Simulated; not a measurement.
Geometry (Å), basis def2-TZVPD:
```xyz
4

Cr     0.00000     0.00000     0.00000
O     -1.11336    -1.17074    -0.14895
O     -0.05769     1.30204    -0.96630
O      1.17105    -0.13131     1.11525
```

Output of a run of the program:

```
Functional definition: wB97X
integrals: 0.12 GiB planned
1021 factors; their error is unknown
integrals: 0.15 GiB planned
258 factors; integrals over basis functions are off by at most 3.4e-5 eV
mean field: 0.93 GiB planned
mean field evaluation 1: about -34527.1826 eV, gradient 1.5e2 eV
mean field evaluation 2: about -34031.5510 eV, gradient 6.3e2 eV
mean field evaluation 4: about -34554.9200 eV, gradient 8.0e1 eV
mean field evaluation 8: about -34561.7431 eV, gradient 2.8e-1 eV
mean field evaluation 16: about -34561.8010 eV, gradient 2.1e-3 eV
mean field -34561.80103595 eV, -1270.1227612409 hartree, gradient 7.0e-5 eV, S^2 0.000000; 0 other end points of the search recorded, 0 dependent functions left out
reference -34561.80097778 eV, -1270.1227591032 hartree; 24, 24 occupied and 144, 144 virtual orbitals, 1021 factors
Total energy: -34561.80097778 eV, -1270.1227591032 hartree
```

Question: Write an input that produces this run.

Answer: This is not unique; one that fits is 
Input:
```yaml
crystal:
  periodic: [false, false, false]
  atoms:
    - {symbol: Cr, position_ang: [-0.00000000, 0.00000000, -0.00000000]}
    - {symbol: O, position_ang: [-1.11336117, -1.17073606, -0.14895301]}
    - {symbol: O, position_ang: [-0.05768559, 1.30204394, -0.96630065]}
    - {symbol: O, position_ang: [1.17104676, -0.13130788, 1.11525367]}
basis:
  gaussian:
    orbitals: def2-TZVPD
hamiltonian:
  xc: {name: wB97X}
```
